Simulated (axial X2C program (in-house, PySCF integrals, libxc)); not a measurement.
# Worked dissociation energy of TsH: HF, scalar-relativistic

Computed with an in-house relativistic program for diatomic molecules. Spin-free means the one-electron spin-free X2C Hamiltonian. Basis: Ts dyall-v2z [12s14p10d6f], H dyall-v2z [5s1p] (cores contracted in-house); Gaussian nuclei, density fitting, unrestricted open shells. Masses: Ts 294 u (mass number), H 1.008 u.

Molecular state: M_S = 0, Λ = 0 (closed shell).

- E(Ts) (2M_S = 1, M_L = 0): -53032.625729 hartree
- E(H) (2M_S = 1, M_L = 0): -0.499952 hartree
- E(TsH) at Re: -53033.186778 hartree
- ωe: 2119.3 cm⁻¹
- ωexe: 25.9 cm⁻¹

(1) Work out De and D0.

The state is one determinant whose occupation by symmetry is held fixed; it was picked as the lowest of a PBE0 search that is not exhaustive. The closed shell is kept restricted, so the energy runs too high when the bond is stretched far. De is counted from the lowest determinant-based energies of the atoms at the same level, without counterpoise correction. Spin–orbit coupling changes these values markedly for this molecule (Re by over 0.02 Å or De by over 0.25 eV), so the spin-free numbers are a model. Spin-free De lacks the spin–orbit lowering of the heavy p-block atom, a tenth of an eV or more for 4p and 5p, up to an eV for 6p and one to two eV for 7p atoms, less what an open-shell molecule gains itself.

Hartree–Fock lacks correlation and underbinds, often by eV.

Each atomic determinant is the lowest at this level and need not be a pure term. Totals compare only within one Hamiltonian and basis.

Answers

(1) De = -53032.625729 + (-0.499952) − (-53033.186778) = 0.06110 hartree = 1.663 eV. The zero-point energy is ωe/2 − ωexe/4 = 1053 cm⁻¹ = 0.131 eV, so D0 = 1.532 eV.

Timing: a run of the calculation behind this (2 atoms in its input) took 1.1 s (wall time) on one thread of Intel Xeon at 2.3 GHz. The host was shared with other jobs, which can slow a run.
